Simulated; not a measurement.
`C[SiH](N)[GaH2]` + H₂S → `N[SiH](S)[GaH2]` + CH₄  (ligand exchange at the Si–C bond)

Computed with an electronic-structure code on PBE0-D4/def2-TZVP structures; ΔE is electronic, products minus reactants. CCSD(T)/CBS is the MP2 limit (def2-TZVPP, def2-QZVPP) plus CCSD(T) − MP2 in def2-TZVPP, frozen cores. This one scheme is used for every species. Functionals use def2-TZVPP. B3LYP here is the variant with VWN-RPA as its local correlation; programs differ in this. For Ga outer-core shells are correlated without core-valence functions, which leaves a few kJ/mol of doubt a bond. Scalar relativity is left out up to krypton. One conformer a species, not always the lowest. Close contacts that the SMILES don't draw, and that count in the energies: Ga···S 2.70 Å in `N[SiH](S)[GaH2]`.

CCSD(T)/CBS gives -83.0 kJ/mol.

(1) Another level gave -81.7 kJ/mol. Which?
A. revPBE-D4/def2-TZVPP
B. B3LYP-D4/def2-TZVPP
C. B3LYP/def2-TZVPP
D. HF/def2-TZVPP

Largest T1 diagnostic among the species: 0.013.

Results:

(1) B. B3LYP-D4 -81.7, revPBE-D4 -90.2, HF/def2-TZVPP -57.9, B3LYP -77.2 kJ/mol.

The D4 term adds −4.4 kJ/mol with B3LYP and −2.1 kJ/mol with PBE0; it sums over pairs of atoms, weighted by their polarisabilities, and B3LYP, whose exchange is more repulsive, gets the larger term. From BLYP to BHLYP (50 % exact exchange), in def2-TZVPP and without D4, ΔE moves by +8.1 kJ/mol. In def2-TZVPP, CCSD(T) changes the Hartree–Fock value by −21.1 kJ/mol (the triples alone add −6.2 kJ/mol) and MP2 changes it by −27.7 kJ/mol.

CCSD(T)/CBS has its own doubt, a few kJ/mol and more with outer-core shells, so smaller differences from it don't rank the levels.

Wall times of runs on species here (3 to 12 atoms): revPBE-D4/def2-TZVPP single point (4 runs), 0.15 to 3.6 s each on 2 to 4 threads; PBE0-D4/def2-TZVP vibrational analysis (4 runs), 1.7 s to 2.8 min each on 2 to 4 threads, plus one NVIDIA H100 GPU for one of the runs. They ran on AMD EPYC 7R13 or Arm Neoverse V1 (where recorded). Some hosts and some GPUs were shared, and the program was a development build.
